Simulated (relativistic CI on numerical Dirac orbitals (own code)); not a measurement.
**Sensitivity of the levels of Np XXXII to α**

These numbers are calculated, not measured: Dirac-Coulomb-Breit CI, separate exchange-only KLI orbitals for each configuration, derivatives by finite differences, unscaled Slater integrals, QED left out (own radial code, finite nucleus).

CI space (outside the closed core [Kr] 4d10): 4f14 5s2, 4f14 5s 5p, 4f14 5s 5d, 4f14 5s 5f, 4f13 5s2 5p, 4f14 5p2, 4f13 5p3, 4f14 5d2, 4f13 5p 5d2. Double excitations out of closed p, d and f shells are left out; levels of such configurations are missing from the list, as are those of other unlisted configurations, and high levels can miss mixing partners.

With x = (α/α₀)² − 1 an excitation energy changes as ω = ω₀ + qx; K = 2q/ω₀ is the relative enhancement. Terms are leading LS components, so labels can repeat.

Lowest level 4f14 5s2 1S_0.

| Level | ω₀ (cm⁻¹) | q (cm⁻¹) |
| --- | --- | --- |
| 4f14 5s 5p 3P°_0 | 506201 | 124900 |
| 4f14 5s 5p 3P°_1 | 549289 | 139200 |
| 4f14 5s 5p 3P°_2 | 1136209 | 1.016e+06 |
| 4f14 5p2 3P_0 | 1152399 | 277900 |
| 4f14 5s 5p 1P°_1 | 1231818 | 998800 |
| 4f14 5p2 3P_1 | 1742206 | 1.151e+06 |
| 4f14 5p2 1D_2 | 1750519 | 1.148e+06 |
| 4f13 5s2 5p 3D_3 | 1764890 | -1.305e+06 |
| 4f13 5s2 5p 3G_4 | 1769159 | -1.304e+06 |
| 4f13 5s2 5p 3G_3 | 1861904 | -1.217e+06 |
| 4f13 5s2 5p 3F_2 | 1872395 | -1.207e+06 |
| 4f14 5s 5d 3D_1 | 2053386 | 1.057e+06 |
| 4f14 5s 5d 3D_2 | 2072439 | 1.067e+06 |

At this charge energies of transitions that change n are usually good to better than 1 %, and those within a shell (Δn = 0) to a few per cent.

(1) Which transition from the lowest level has the largest |K|?

Results:

(1) 4f14 5s 5p 3P°_2 at 1136209 cm⁻¹, K = 1.79.
